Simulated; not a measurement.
Reactions of `C=C(C)F`.

Isolated molecules relaxed with PBE0-D4/def2-TZVP; ΔE leaves out vibrations. CCSD(T)/CBS adds triple-zeta CCSD(T) − MP2 to the extrapolated MP2 energy (def2 sets, frozen cores). This one scheme is used for every species, atoms too. Functionals use def2-TZVPP. Open shells (•) are unrestricted, without spin–orbit coupling. Spin–orbit coupling would lower the free atoms: a little for C, F. Elements past krypton have def2 core potentials. For Hf outer-core shells are correlated without core-valence functions, so the limit isn't a true one: a few kJ/mol of doubt a bond, and 10 to 20 or more in all where bonds break to atoms. One conformer a species, not always the lowest.

| reaction | PBE0-D4 (kJ/mol) | ωB97X-V (kJ/mol) |
| --- | --- | --- |
| `C=C(C)F` + `N[SiH3]` → `C=C(F)N[SiH3]` + CH₄ | -8 | -6 |
| `C=C(C)F` + H₂O → `C=C(C)O` + H–F | -12 | -8 |
| `C=C(C)F` + CH₃NH₂ → `C=C(F)NC` + CH₄ | -12 | -10 |
| `C=C(C)F` + `CC=O` → `C=C(C)C(C)=O` + H–F | -58 | -50 |
| `C=C(C)F` + `[NH2][Hf]([OH])([OH])[OH]` → `C[O][Hf]([NH2])([OH])[OH]` + `C=CF` | 75 | 72 |
| `C=C(C)F` → 3 C• + F• + 5 H• | 3683 | 3656 |
| `C=C(C)F` → `C=CF` + `[CH2]` (triplet) | 460 | 472 |
| `C=C(C)F` → `C/C=C\F` | 15 | 16 |
| `C=C(C)F` + `[SiH3]O[Si]S` → `CS[Si]O[SiH3]` + `C=CF` | 35 | 37 |

(1) Give the CCSD(T)/CBS values in the same order. (An estimate is asked.)

Largest T1 diagnostic: 0.015, for `[NH2][Hf]([OH])([OH])[OH]`.

Results:

(1) Computed: 1, -12, -3, -70, 75, 3650, 460, 15, 34 kJ/mol.

Wall-clock times of runs on species here (2 to 14 atoms): PBE0-D4/def2-TZVPP single point (18 runs), 0.15 to 3.9 s each on 2 to 4 threads, plus one NVIDIA H100 GPU for one of the runs; PBE0-D4/def2-TZVP vibrational analysis (16 runs), 0.8 s to 2.8 min each on 2 to 4 threads, plus one NVIDIA H100 GPU for one of the runs. They ran on various AMD EPYC, Arm Neoverse and Intel Xeon processors (where recorded). Some hosts and some GPUs were shared, and the program was a development build.
